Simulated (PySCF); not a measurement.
Here is a job for PySCF.
```python
from pyscf import gto, scf, dft

mol = gto.Mole()
mol.atom = '''
    S     0.10558214   -0.00190789    0.04613646
    H    -0.31822157    0.99705449   -0.76565970
    H    -0.35082551   -0.98045104   -0.77282250
    H    -1.02026722    0.01392277    0.80029891
'''
mol.basis = '6-311g**'
mol.charge = 1
mol.verbose = 4
mol.build()

mf = dft.RKS(mol)
mf.xc = 'r2scan'
mf = mf.density_fit(auxbasis='def2-universal-jkfit')
mf.kernel()
```

Task: What does this run give for the total energy, number of basis functions, HOMO-LUMO gap, Mulliken (on the basis functions themselves) charges in atom order, HOMO energy, nuclear repulsion energy?

Result: 
```
Item                                                                                             Value
------------------------------------------------------------------  ----------------------------------
total energy                                                                            -399.646381 Ha
number of basis functions                                                                           44
HOMO-LUMO gap                                                                                  9.51 eV
Mulliken (on the basis functions themselves) charges in atom order  S1 0.38, H2 0.21, H3 0.21, H4 0.21
HOMO energy                                                                                  -17.10 eV
nuclear repulsion energy                                                                    19.5458 Eh
```
